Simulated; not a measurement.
Task: The nobelium ion No+, [Rn] 5f14 7s1. Method: non-relativistic Kohn-Sham, PBE, spin-polarised, spherical densities, point nucleus; computed with a radial shooting solver on a logarithmic mesh with Libxc functionals. Every spin shell is full or empty, so the densities are truly spherical. Functionals are evaluated on that one density, not self-consistently. Rank these exchange functionals by their error against the exact value of the orbitals, and give that value: LDA, B88, PW91, PW86, G96, EV93, revTPSS, r2SCAN, MS2.

Result: Exact: -511.626 hartree. From best to worst, with 100 (|E| - |E exact|)/|E exact| (equal figures are ties): PW91 +0.08, B88 +0.09, r2SCAN -0.21, PW86 -0.43, G96 +0.52, EV93 -0.53, MS2 -0.64, revTPSS -0.85, LDA -3.36.

Run time: the calculation behind this took 0.35 s (wall time) on one thread (processor not recorded).
